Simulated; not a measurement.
Reactions of `C[CH2][Mg][OH]`.

Gas-phase electronic energies from the program, PBE0-D4/def2-TZVP geometries. CCSD(T)/CBS is the MP2 limit (def2-TZVPP, def2-QZVPP) plus CCSD(T) − MP2 in def2-TZVPP, frozen cores. This one scheme is used for every species, atoms too. DFT in def2-TZVPP. B3LYP here is the variant with VWN-RPA as its local correlation; programs differ in this. No spin–orbit coupling; open shells (•) take unrestricted orbitals. Spin–orbit coupling would lower the free atoms: a little for C, O. Bonds to Mg are less sure, by a few kJ/mol each and by 10 to 20 or more in all where they break to atoms, as the def2 sets lack core-valence functions. One conformer a species, not always the lowest.

| reaction | B3LYP-D4 (kJ/mol) | HF/CBS(def2) (kJ/mol) | PBE-D4 (kJ/mol) | B2PLYP (kJ/mol) |
| --- | --- | --- | --- | --- |
| `C[CH2][Mg][OH]` + NH₃ → `C[CH2][Mg][NH2]` + H₂O | 69 | 73 | 64 | 69 |
| `C[CH2][Mg][OH]` → 2 C• + 6 H• + Mg (atom) + O• | 3519 | 2592 | 3575 | 3491 |
| `C[CH2][Mg][OH]` → `[OH][MgH]` + `C=C` | 105 | 75 | 122 | 107 |
| `C[CH2][Mg][OH]` + HCl → `[OH][Mg][Cl]` + `CC` | -232 | -267 | -219 | -234 |
| `C[CH2][Mg][OH]` + `C[Si](O)(F)F` → `CCO[Si](C)(F)F` + `[OH][MgH]` | 39 | 26 | 47 | 49 |
| `C[CH2][Mg][OH]` + CH₃SH → `C[S][Mg][OH]` + `CC` | -144 | -162 | -139 | -145 |
| `C[CH2][Mg][OH]` + HCl → `C[CH2][Mg][Cl]` + H₂O | -84 | -99 | -85 | -83 |
| `C[CH2][Mg][OH]` + `C=CC(F)F` → `C/C=C/C(F)F` + `[CH3][Mg][OH]` | -39 | -38 | -40 | -38 |
| `C[CH2][Mg][OH]` → `C[CH2][Mg]`• + `[OH]`• | 445 | 320 | 452 | 461 |
| `C[CH2][Mg][OH]` + `NCS` → `CCNCS` + `[OH][MgH]` | 19 | 10 | 22 | 25 |

**Question.** Give the CCSD(T)/CBS values in the same order. (An estimate is asked.)

**Answer.** Computed: 66, 3549, 116, -229, 53, -143, -85, -37, 492, 26 kJ/mol.

Largest T1 diagnostic: 0.012, for `C[CH2][Mg]`•.

Wall times of runs on species here (2 to 15 atoms): PBE-D4/def2-TZVPP single point (21 runs), 0.25 to 3.4 s each on 2 to 4 threads, plus one NVIDIA H100 GPU for one of the runs; PBE0-D4/def2-TZVP vibrational analysis (19 runs), 0.8 s to 2.9 min each on 2 to 4 threads. They ran on various AMD EPYC, Arm Neoverse and Intel Xeon processors (where recorded). Some hosts and some GPUs were shared, so the times are rough. The program was a development build.
